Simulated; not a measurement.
The gradient vanishes at this geometry of SnH4 (point group D4h).

```xyz
5

Sn     0.0000     0.0000     0.0000
H      1.7703     0.0000     0.0000
H      0.0000     1.7703     0.0000
H     -1.7703     0.0000     0.0000
H      0.0000    -1.7703     0.0000
```
Charge 0, spin multiplicity 1.

Problem. A frequency calculation with frozen-core MP2/def2-TZVP with def2 ECPs, restricted as run follows. What does it show?

Solution. First-order saddle, 2060i cm⁻¹. Modes (cm⁻¹): 2060i, 717, 886, 886, 1128, 1510 (the lowest ones). The lowest imaginary mode moves mainly H2, H3, H4, H5. Stepping along it and relaxing lowers the energy by 84.5 kcal/mol: the bonds are kept, in a shape that is tetrahedral (that point against this one: H–Sn 1.68 against 1.77 Å; sorted bond angles differing by up to 71°), and the point group is then Td (minimum).
